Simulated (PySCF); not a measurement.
Compound: C3H8B (charge -1).
Structure used (PBE0-D3(BJ)/def2-SVP), in Å, numbered top down from 1:
```xyz
12
C3H8B angstrom
C      1.9760    0.0908    0.5579
C      0.6451   -0.0165    0.7100
B     -0.4526   -0.6469   -0.2906
C     -1.6431    0.4413   -0.6263
H      2.6404    0.5385    1.3140
H      2.4671   -0.2813   -0.3525
H      0.2628    0.3975    1.6658
H     -0.9641   -1.6435    0.2834
H      0.1010   -1.0421   -1.3435
H     -2.4291    0.0129   -1.2781
H     -1.2598    1.3433   -1.1442
H     -2.1588    0.8045    0.2864
```

Computed with PySCF at PBE0/pcSseg-1, non-relativistic, on one gas-phase PBE0-D3(BJ)/def2-SVP geometry that isn't relaxed in the solvent. The solvent is an IEF-PCM continuum (cavity from Bondi-type radii × 1.2). The model holds no explicit solvent molecules, cavitation or dispersion.

Gas phase at PBE0/pcSseg-1: HOMO -1.59 eV, LUMO 5.51 eV.

Task: What does the continuum do to the energy and the frontier levels at PBE0/pcSseg-1 in chloroform and dichloromethane?

Result: 
```
        solvent      ε  E(solvent) − E(gas) (kcal/mol)  polarisation term (kcal/mol)  distortion of the solute (kcal/mol)  HOMO (eV)  LUMO (eV)
     chloroform  4.711                          -43.95                        -44.74                                 0.79      -5.28       1.98
dichloromethane   8.93                          -49.88                        -51.00                                 1.12      -5.75       1.52
```

The polarisation term is half the interaction of the solute with the surface charges that it induces; the rest is the cost of distorting the solute's density. The sum is the electrostatic part of solvation alone. From chloroform to dichloromethane the lowering changes by a factor 1.13, Born's factor 1 − 1/ε by 1.13 and ε itself by 1.9.

Task: Which radius a makes Born's formula ΔE = −(q²/2a)(1 − 1/ε) give the value in dichloromethane?

Result: a = q²(1 − 1/ε)/(2|ΔE|) = 2.96 Å, with q = -1 e and |ΔE| = 0.0795 Eh; the farthest nucleus lies 3.07 Å from the centroid of the nuclei. The formula assumes a point charge at the centre of a sphere.

Task: Which ESP-fitted charges (PBE0/pcSseg-1) respond most in chloroform (means over atoms taken as equivalent)?

Result: 
```json
{"atoms": "C2", "environment": "alkene CH carbon", "gas (e)": "-0.142", "solvent (e)": "-0.196", "change": "-0.054"}
{"atoms": "C4", "environment": "sp3 carbon bound to boron", "gas (e)": "-0.288", "solvent (e)": "-0.331", "change": "-0.043"}
{"atoms": "H5", "environment": "vinylic hydrogen", "gas (e)": "+0.137", "solvent (e)": "+0.170", "change": "+0.033"}
{"atoms": "H7", "environment": "vinylic hydrogen", "gas (e)": "+0.063", "solvent (e)": "+0.089", "change": "+0.026"}
{"atoms": "H10/H11/H12", "environment": "methyl hydrogen", "gas (e)": "-0.016", "solvent (e)": "+0.007", "change": "+0.023"}
{"atoms": "B3", "environment": "four-coordinate boron", "gas (e)": "+0.400", "solvent (e)": "+0.385", "change": "-0.015"}
{"atoms": "H8/H9", "environment": "B–H hydrogen", "gas (e)": "-0.333", "solvent (e)": "-0.348", "change": "-0.015"}
{"atoms": "H6", "environment": "vinylic hydrogen", "gas (e)": "+0.158", "solvent (e)": "+0.173", "change": "+0.015"}
```

Task: Which Mayer bond orders change most in chloroform?

Result: 
| bond | length (Å) | gas | solvent | change |
| --- | --- | --- | --- | --- |
| B3–C4 | 1.647 | 0.899 | 0.922 | +0.023 |
| C2–B3 | 1.614 | 0.884 | 0.895 | +0.011 |
| C1–C2 | 1.344 | 1.983 | 1.974 | -0.009 |
| C1–H6 | 1.099 | 0.951 | 0.956 | +0.005 |
| C4–H10 | 1.107 | 0.985 | 0.981 | -0.004 |
| C1–H5 | 1.102 | 0.951 | 0.954 | +0.003 |
| C4–H11 | 1.108 | 0.977 | 0.974 | -0.003 |
| C4–H12 | 1.110 | 0.978 | 0.976 | -0.002 |

The run took about 13 s of CPU time (one thread, shared machine). This is the whole shielding run at PBE0/pcSseg-1 in dichloromethane, SCF included.
